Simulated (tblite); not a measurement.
Species: C7H11NO.
Atom-mapped SMILES: `[CH3:1][N:2]([CH3:3])/[CH:4]=[CH:5]/[CH:6]=[CH:7]/[CH:8]=[O:9]` (hydrogens: H10, H11, H12 on C1; H13, H14, H15 on C3; H16 on C4; H17 on C5; H18 on C6; H19 on C7; H20 on C8)

Computed with GFN2-xTB (tblite), gas phase: L-BFGS steps from a force-field or distance-geometry start until the largest atomic force falls under 0.01 eV/Å.

Step 0: E = -748.4671 eV
```
atom  x, y, z in Å  |  force x, y, z in eV/Å
C1     -2.3928    1.1075   -0.2512   -1.887   0.156  -0.088
N2     -1.8556   -0.1995   -0.1247    2.694  -1.478   0.268
C3     -2.7638   -1.3471   -0.1518    0.541   0.955   0.285
C4     -0.4678   -0.4831    0.0482   -3.784  -0.620   0.175
C5      0.4941    0.3721   -0.2338    2.000   0.320   0.011
C6      1.8586   -0.0775   -0.0085   -1.160   0.037   0.063
C7      2.9288    0.6735   -0.2572    1.891  -0.799   0.445
C8      4.2712    0.1099    0.0299    1.694   2.925  -1.193
O9      5.3251    0.7580   -0.1855   -2.152  -1.279   0.455
H10    -3.3158    1.1380    0.4192    0.952   0.240  -0.575
H11    -1.7380    1.9377    0.0085    0.100  -0.427   0.117
H12    -2.7768    1.2776   -1.2865    0.266   0.003   0.420
H13    -3.5341   -1.1996   -0.9231    0.267  -0.146   0.295
H14    -3.2075   -1.4136    0.8482   -0.324  -0.321  -0.203
H15    -2.1460   -2.2213   -0.3588   -0.427  -0.031  -0.029
H16    -0.2384   -1.4803    0.4677   -0.326   0.664  -0.463
H17     0.2610    1.3614   -0.6344    0.491  -0.448   0.161
H18     2.0659   -1.0794    0.3941   -0.591   0.406  -0.197
H19     2.8291    1.6667   -0.6414    0.307   0.253  -0.100
H20     4.3976   -0.8902    0.4285   -0.550  -0.409   0.154
```

Step 1: E = -748.7376 eV
```
atom  x, y, z in Å  |  force x, y, z in eV/Å
C1     -2.4197    1.1098   -0.2525    0.076  -0.412   0.023
N2     -1.8172   -0.2206   -0.1209   -1.155   0.327  -0.227
C3     -2.7560   -1.3335   -0.1477    0.476   0.271   0.224
C4     -0.5219   -0.4920    0.0507    1.685   1.013  -0.192
C5      0.5226    0.3766   -0.2337   -1.286  -1.295   0.513
C6      1.8420   -0.0770   -0.0076    0.797   0.389   0.000
C7      2.9559    0.6621   -0.2508   -0.010  -0.270   0.142
C8      4.2954    0.1517    0.0128   -2.592  -1.433   0.378
O9      5.2943    0.7397   -0.1790    2.839   1.853  -0.589
H10    -3.3022    1.1414    0.4110    0.355   0.072  -0.171
H11    -1.7366    1.9316    0.0102   -0.164  -0.565   0.019
H12    -2.7730    1.2776   -1.2805    0.119  -0.082   0.144
H13    -3.5303   -1.2017   -0.9189    0.336   0.009   0.290
H14    -3.2121   -1.4182    0.8453   -0.243  -0.194  -0.173
H15    -2.1521   -2.2217   -0.3592   -0.481  -0.014   0.016
H16    -0.2430   -1.4708    0.4611   -0.392   0.332  -0.354
H17     0.2680    1.3550   -0.6321    0.538  -0.253   0.102
H18     2.0575   -1.0736    0.3913   -0.599   0.230  -0.119
H19     2.8335    1.6703   -0.6429    0.351  -0.233   0.094
H20     4.3897   -0.8960    0.4307   -0.650   0.255  -0.118
```

**Question.** Estimate the geometry and energy of step 2. (The exact step hangs on the optimiser's Hessian estimate; all steps are aligned on step 1, rigid shifts and turns removed.)

**Answer.** E = -748.8713 eV, largest force 1.139 eV/Å
```
atom  x, y, z in Å  |  force x, y, z in eV/Å
C1     -2.4232    1.1061   -0.2525    0.266  -0.320  -0.041
N2     -1.8224   -0.2207   -0.1225   -0.451   0.384  -0.141
C3     -2.7501   -1.3287   -0.1449    0.216   0.059   0.169
C4     -0.5138   -0.4834    0.0492    0.396   0.289  -0.010
C5      0.5145    0.3646   -0.2286   -0.224  -0.288   0.180
C6      1.8473   -0.0731   -0.0074    0.224   0.116   0.066
C7      2.9600    0.6576   -0.2484   -0.179   0.213  -0.061
C8      4.2738    0.1442    0.0138    1.086   0.314  -0.136
O9      5.3174    0.7550   -0.1838   -0.532  -0.138   0.051
H10    -3.2966    1.1427    0.4080    0.133   0.066  -0.028
H11    -1.7380    1.9251    0.0106   -0.136  -0.530   0.021
H12    -2.7713    1.2768   -1.2781    0.064  -0.065   0.042
H13    -3.5264   -1.2020   -0.9154    0.318   0.030   0.264
H14    -3.2152   -1.4208    0.8432   -0.218  -0.167  -0.124
H15    -2.1578   -2.2219   -0.3591   -0.393  -0.038   0.021
H16    -0.2476   -1.4660    0.4566   -0.353   0.284  -0.323
H17     0.2744    1.3516   -0.6307    0.505  -0.371   0.154
H18     2.0502   -1.0704    0.3897   -0.521   0.151  -0.080
H19     2.8376    1.6685   -0.6422    0.372  -0.299   0.121
H20     4.3821   -0.8945    0.4298   -0.573   0.310  -0.144
```

The energy changes by -0.1337 eV. The first-order estimate −F·Δx gives -0.2706 eV and the mean of the old and new forces, exact on a quadratic surface, -0.1389 eV. The step makes an angle of 17° with the force vector and moves no atom by more than 0.028 Å.

The cost below is that of the whole relaxation. On Arm Neoverse N1, one thread (shared host), this took 1.5 s of wall time.
